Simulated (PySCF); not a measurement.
## 33S chemical shifts

Isolated molecule, a single conformation, non-relativistic Hamiltonian, one averaged value for each set of equivalent atoms. Geometry from GFN2-xTB; σ from GIAO-PBE0/pcSseg-1; PySCF 2.14.0 with density-fitted response routines.

Shieldings were converted by a linear fit to measured shifts: 33S (scatter 33.3 ppm rms vs sulfate, solution or neat liquid). Occasional misses reach two or three times the rms, and more in compound classes unlike the fitted ones.

(1) Give the 33S shifts of `C=CS[SiH2]C#C[SiH3]`, `CS(=O)(=O)c1ccc(F)s1`, `S[SiH2][SiH2]c1cccnc1`.

(2) Order these by 33S shift, lowest first.
A. C#CC1(C#C)C[SiH2]CS1
B. C=CC#C[SiH2]S[SiH3]
C. C[Si@@H](C[SiH3])S[Si@@H](F)[SiH3]
D. CC(=O)c1cpcs1
E. C#C/C=C/C=S
F. [SiH3]SC1=CC=C[SiH2]1

Answers

(1) 
```json
{"compound": "C=CS[SiH2]C#C[SiH3]", "environment": "sulfur bonded to C, Si", "δ (ppm)": "-370"}
{"compound": "[CH3:1][S:2](=[O:3])(=[O:4])[c:5]1[cH:6][cH:7][c:8]([F:9])[s:10]1", "environment": "S2: sulfone sulfur", "δ (ppm)": "-51"}
{"compound": "[CH3:1][S:2](=[O:3])(=[O:4])[c:5]1[cH:6][cH:7][c:8]([F:9])[s:10]1", "environment": "S10: aromatic ring sulfur", "δ (ppm)": "-133"}
{"compound": "S[SiH2][SiH2]c1cccnc1", "environment": "sulfur bonded to Si, H", "δ (ppm)": "-584"}
```

(2) B (-612 ppm, sulfur bonded to 2 Si), C (-494 ppm, sulfur bonded to 2 Si), F (-395 ppm, sulfur bonded to C, Si), A (-133 ppm, sulfide sulfur), D (2 ppm, aromatic ring sulfur), E (924 ppm, thione sulfur).

Timing: 9 timed runs behind this (PBE0/pcSseg-1 NMR shielding; inputs of 10 to 21 atoms) needed 19 s to 2 min of wall time each (median 57 s), on one thread of various Arm Neoverse and Intel Xeon processors (where recorded). Some hosts were shared, so the times are rough.
